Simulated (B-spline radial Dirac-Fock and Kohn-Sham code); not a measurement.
**The free moscovium atom: differential elastic cross section for electrons at 722 eV**

The computed values come from a radial B-spline solver: relativistic (Dirac) partial waves in the static field of the Dirac-Fock atom with Furness-McCarthy exchange, without polarisation or absorption potentials.

The run's input, task.json:

```json
{"items": [{
  "Z": 115,
  "q": 0,
  "cfg": [[1, 0, 2], [2, 0, 2], [2, 1, 6], [3, 0, 2], [3, 1, 6], [3, 2, 10], [4, 0, 2], [4, 1, 6], [4, 2, 10], [4, 3, 14], [5, 0, 2], [5, 1, 6], [5, 2, 10], [5, 3, 14], [6, 0, 2], [6, 1, 6], [6, 2, 10], [7, 0, 2], [7, 1, 3]],
  "A": 290,
  "rrms": 6.1036,
  "do": "elastic",
  "energies": [[722.0, 0]],
  "theta": [0, 10, 20, 30, 40, 50, 60, 70, 80, 90, 100, 110, 120, 130, 140, 150, 160, 170, 180]
}]}
```

Run with: `python xray2_run.py task.json out`

| θ (°) | dσ/dΩ (Å²/sr) | Sherman function |
| --- | --- | --- |
| 0 | 61.3 | 0.000 |
| 10 | 7.54 | -0.009 |
| 20 | 0.797 | 0.018 |
| 30 | 0.530 | 0.091 |
| 40 | 0.160 | 0.056 |
| 50 | 0.0362 | -0.460 |
| 60 | 0.179 | 0.030 |
| 70 | 0.163 | 0.168 |
| 80 | 0.0235 | 0.514 |
| 90 | 0.0378 | -0.561 |
| 100 | 0.126 | -0.278 |
| 110 | 0.0820 | -0.273 |
| 120 | 0.00319 | -0.764 |
| 130 | 0.0400 | 0.221 |
| 140 | 0.0773 | 0.119 |
| 150 | 0.0166 | 0.181 |
| 160 | 0.0331 | -0.111 |
| 170 | 0.229 | -0.022 |
| 180 | 0.360 | 0.000 |

The total elastic cross section is 4.15 Å², the first transport cross section 0.942 Å² and the second, weighted with (3/2) sin²θ, 1.22 Å². The mean deflection is ⟨1 − cos θ⟩ = 0.227, and 10 % of the collisions scatter beyond 90°.

On this grid of angles the cross section has minima near 50°, 80°, 120°, 150°, from interference among the few low partial waves with large phase shifts.
